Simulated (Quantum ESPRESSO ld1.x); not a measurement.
Task: Th2+, 88 electrons, occupied as [Rn] 5f1 6d1. Calculated with ld1.x of Quantum ESPRESSO 7.5: Dirac Kohn-Sham, PBEsol, spin-unpolarised, spherical densities, point nucleus; open shells fill j = l - 1/2 first.

Spin-orbit splittings of the eigenvalues, e(l+1/2) - e(l-1/2), with zeta = 2 splitting/(2l+1) and mean radii in bohr:

| shell | occ. | splitting (eV) | zeta (eV) | <r> j=l-1/2 | <r> j=l+1/2 |
|---|---|---|---|---|---|
| 2p | 6 | 3433 | 2289 | 0.04746 | 0.05742 |
| 3p | 6 | 786.3 | 524.2 | 0.1430 | 0.1610 |
| 3d | 10 | 161.3 | 64.52 | 0.1390 | 0.1444 |
| 4p | 6 | 202.7 | 135.2 | 0.3304 | 0.3665 |
| 4d | 10 | 37.48 | 14.99 | 0.3644 | 0.3754 |
| 4f | 14 | 9.551 | 2.729 | 0.3677 | 0.3732 |
| 5p | 6 | 46.46 | 30.97 | 0.7292 | 0.8090 |
| 5d | 10 | ? | ? | 0.9171 | 0.9462 |
| 5f | 1 | 0.5959 | 0.1703 | 1.641 | 1.688 |
| 6p | 6 | 7.535 | 5.023 | 1.741 | 1.966 |
| 6d | 1 | 0.6014 | 0.2405 | 2.809 | 2.911 |

Estimate the 5d splitting.

Result: 6.789 eV (zeta = 2.716 eV).

Timing: the calculation behind this took 0.96 s on one thread (processor not recorded).
